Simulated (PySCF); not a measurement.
# Db(63+): ionisation energy

Db(63+) [Kr] 4d6 (5D) → Db(64+) [Kr] 4d5 (6S), as a difference of total energies. Calculation: PySCF 2.14, in an uncontracted even-tempered set (18 s from 10 bohr⁻², ratio 2.5; 14 p from 14 bohr⁻², ratio 2.5; 8 d from 14 bohr⁻², ratio 2.5; 4 f from 59 bohr⁻², ratio 2.7; 3 g from 89 bohr⁻², ratio 2.7); scalar relativity by spin-free X2C-1e. The calculations carry no spin-orbit coupling.

| method | ionisation energy (eV) |
| --- | --- |
| UHF | 4361.4 |
| r2SCANh | 4364.1 |
| M06-2X | 4365.6 |

Spin-orbit coupling is strong in these open shells (close to jj coupling). The scalar numbers leave it out and a first-order estimate fails, so it can dominate the gap to the real levels.

Breit and QED terms and the two-electron picture change are absent.

For comparison: 4326 ± 19 eV (theoretical estimate listed by NIST; NIST Atomic Spectra Database, ionization energies).
